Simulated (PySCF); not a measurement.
These are B3LYP-D3(BJ)/def2-TZVP // B3LYP-D3(BJ)/def2-SVP run with PySCF values and carry that method's errors. Isolated molecules, 0 K electronic values unless said otherwise. One relaxed conformer stands for a flexible species; it need not be the lowest. B3LYP has the VWN-RPA correlation part, as in Gaussian. Excitations are Tamm–Dancoff values on a coarser integration grid. The basis has no diffuse functions, so Rydberg states are missing or too high.

Reference species (SMILES): `[C@H]1(B)CC[C@H](B)CC1` (neutral, multiplicity 1).

| Quantity | Value |
|---|---|
| HOMO | -7.99 eV |
| S1 oscillator strength | 0.000 |
| S1 excitation (TDA) | 5.40 eV |

After one change: the HOMO rises by 0.21 eV; the S1 oscillator strength is nearly the same; the S1 excitation (TDA) drops by 1.26 eV.

Question: What was changed between the two runs? The new species is one of these.
(A) `B[C@@H]1CCCC[C@@H]1B`
(B) `B[C@@H]1CCCC[C@H]1B`
(C) `B[C@@H]1CCC[C@@H](B)C1`
(D) `BC1(B)CCCCC1`

Answer: D, `BC1(B)CCCCC1`
